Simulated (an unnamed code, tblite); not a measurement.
Cost and result up the ladder for Cu(NH3)(CN) (CH₃CuN₂) (7 atoms). Total charge 0; singlet. Geometry: r2SCAN-D4/def2-SVP.

Cartesian coordinates in Å:
```
Cu -0.504 0.015 0.301
N 1.161 -0.036 -0.693
H 1.334 0.833 -1.206
H 1.177 -0.791 -1.385
H 1.972 -0.182 -0.085
C -2.068 0.064 1.234
N -3.073 0.096 1.834
```

The unnamed code on 4 threads of Arm Neoverse V2 on a shared host; xTB runs through tblite. Times are rough, summed over both states, and most runs start from the orbitals of an earlier one. PBE0-D4/def2-TZVP serves as the yardstick here, not as an exact answer. The other state is a doublet.

The xTB rows come from tblite.

Raw xTB energies of ions are shifted by several eV.

```json
{"level": "GFN2-xTB", "functions": "24"}
{"level": "GFN1-xTB", "functions": "27"}
{"level": "PBE-D4/def2-TZVP (with forces)", "functions": "156", "wall time": "3.9 s"}
{"level": "PBE0-D4/def2-TZVP", "functions": "156", "wall time": "9 s"}
{"level": "r2SCAN-D4/def2-TZVP", "functions": "156", "wall time": "14 s"}
```

(1) Estimate what each level gives for the vertical IE (eV).

## Answers

(1) 
| level | vertical IE (eV) | difference from PBE0-D4/def2-TZVP (eV) |
| --- | --- | --- |
| GFN2-xTB | 12.78 | 3.39 |
| GFN1-xTB | 13.75 | 4.35 |
| PBE-D4/def2-TZVP (with forces) | 9.29 | -0.11 |
| PBE0-D4/def2-TZVP | 9.39 | 0.00 |
| r2SCAN-D4/def2-TZVP | 9.25 | -0.14 |
